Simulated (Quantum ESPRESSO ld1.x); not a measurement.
The lawrencium ion Lr28+, configuration [Xe] 4f14 5d7.

Method: Dirac Kohn-Sham, PW91, spin-unpolarised, spherical densities, point nucleus; open shells fill j = l - 1/2 first; computed with ld1.x of Quantum ESPRESSO 7.5.

Energy parts (eV):
total: -1019780
kinetic: 1359060
electron-nucleus: -2675684
Hartree: 312233
exchange-correlation: -15389

Orbitals (lengths in bohr, moments of r in powers of bohr; <r^-3> diverges for s and p1/2; r(90%) holds 90 % of the orbital's charge):
orbital  occ.  eigenvalue (eV)  <r^-3>  r(90%)  <1/r>
1s1/2       2      -154637.448       -  0.0214  154.8
2s1/2       2       -30835.471       -  0.0750  40.21
2p1/2       2       -29837.135       -  0.0643  39.97
2p3/2       4       -22989.648   53700  0.0801  26.01
3s1/2       2        -8623.711       -   0.182  14.35
3p1/2       2        -8175.961       -   0.175  14.20
3p3/2       4        -6549.594   14040   0.204  10.48
3d3/2       4        -5885.139    2526   0.181  10.38
3d5/2       6        -5581.190    1803   0.189  9.741
4s1/2       2        -2882.816       -   0.378  6.161
4p1/2       2        -2675.782       -   0.378  6.033
4p3/2       4        -2223.648    3991   0.432  4.764
4d3/2       4        -1909.146   693.4   0.431  4.599
4d5/2       6        -1830.075   479.8   0.446  4.372
4f5/2       6        -1417.598   127.4   0.432  4.152
4f7/2       8        -1394.933   117.3   0.439  4.067
5s1/2       2        -1215.022       -   0.723  2.915
5p1/2       2        -1125.560       -   0.742  2.814
5p3/2       4         -990.241    1226   0.829  2.358
5d3/2       4         -857.026   201.2   0.874  2.208
5d5/2       3         -834.256   140.0   0.897  2.129

The highest occupied level is 5d5/2 at -834.26 eV. Summed over all electrons, <r^2> = 9.252 bohr^2, which gives a Langevin (diamagnetic) susceptibility term of -7.33 x 10^-6 cm^3/mol.

Cost: the calculation behind this took 1.9 s of wall time on one thread (processor not recorded).
